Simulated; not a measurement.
[TcH9]2- (TcH9²⁻). Total charge -2; singlet. Geometry relaxed at PBE-D4/def2-TZVPD.

```tsv
atom	x (Å)	y (Å)	z (Å)
Tc1	0.000	0.000	0.000
H2	0.161	-0.151	-1.652
H3	-1.028	-1.024	0.824
H4	0.853	1.161	0.837
H5	-0.156	1.520	-0.758
H6	1.647	-0.035	-0.440
H7	-1.527	-0.051	-0.753
H8	0.295	-1.622	-0.432
H9	-1.033	0.885	1.026
H10	0.788	-0.684	1.347
```

In the def2 sets Tc takes a core potential; there is no spin–orbit coupling. A multiply charged anion in the gas phase is held together partly by the finite basis. The relaxation made no stability test and no search for a lower SCF solution.

Task: Estimate the harmonic wavenumbers at RKS PBE-D4/def2-TZVPD (unscaled). Is this a minimum?

Result: 275, 317, 620, 620, 627, 660, 699, 705, 749, 773, 878, 880, 881, 882, 883, 1679, 1682, 1685, 1706, 1710, 1761, 1850, 1854, 1879 cm⁻¹. Yes, no mode is imaginary beyond noise. Zero-point energy 157.0 kJ/mol. Run time 35 s (4 threads of Arm Neoverse V1 on a shared host).
